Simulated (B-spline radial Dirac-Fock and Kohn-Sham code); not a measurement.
Satellites and hypersatellites of the K lines of Cm⁶⁺

System: the Cm⁶⁺ ion, [Rn] 5f4, inside a Watson sphere of charge -6 and radius 1.8 Å (a model of the Madelung potential; inside it an electron's potential energy is raised by 48.0 eV).

The computed values come from a radial atomic solver: Dirac-Fock (average of configuration) total-energy differences with a finite nucleus, the Breit interaction including its frequency dependence, and self-energy and vacuum-polarisation corrections. Each two-hole energy is an average over J within one jj subconfiguration, not an observable level; in light atoms, where LS coupling holds, the j-resolved values are not observed lines, and for a K spectator the Kα1 hypersatellite is nearly forbidden. No correlation.

Lines without a spectator: Kα2 (K-L2) 104576.3 eV, Kα1 (K-L3) 109258.4 eV, Kβ3 (K-M2) 122280.3 eV, Kβ1 (K-M3) 123380.2 eV. Shifts in eV with one spectator hole (a dash: not computed, or left out as unreliable):

| spectator hole | Kα2 | Kα1 | Kβ3 | Kβ1 |
| --- | --- | --- | --- | --- |
| K (1s) | +1515.4 | +1726.2 | +1992.2 | +2043.2 |
| L2 (2p1/2) | +219.6 | +325.3 | – | +547.7 |
| L3 (2p3/2) | +114.5 | +144.7 | +322.9 | – |
| M2 (3p1/2) | – | +56.9 | +93.8 | +113.0 |
| M3 (3p3/2) | +19.84 | – | +61.9 | +66.2 |
| M4 (3d3/2) | +5.33 | +3.38 | – | – |
| M5 (3d5/2) | -1.18 | +4.97 | – | – |
